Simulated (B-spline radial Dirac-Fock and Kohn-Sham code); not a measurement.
# X-ray emission lines of Ra⁶⁶⁺

System: Ra⁶⁶⁺ in the configuration [Ar] 3d4.

Model: Dirac-Fock energy differences between relaxed states, corrected for Breit and QED terms. Program: a radial B-spline solver. A line energy is the difference of two single-hole energies; the list is a selection of electric-dipole transitions between resolved j subshells. Correlation energy is missing from these numbers.

```
line  energy (keV)  wavelength (Å)
 Kβ1       100.850         0.12294
 Kβ3       100.066         0.12390
 Kα1        88.617         0.13991
 Kα2        85.538         0.14495
 Lβ3        16.025         0.77367
 Lβ4        15.241         0.81349
  Lη        14.227         0.87144
  Lℓ        11.149          1.1120
```

Values without a named source are computed, but for edge energies of neutral atoms, which are taken from tables.
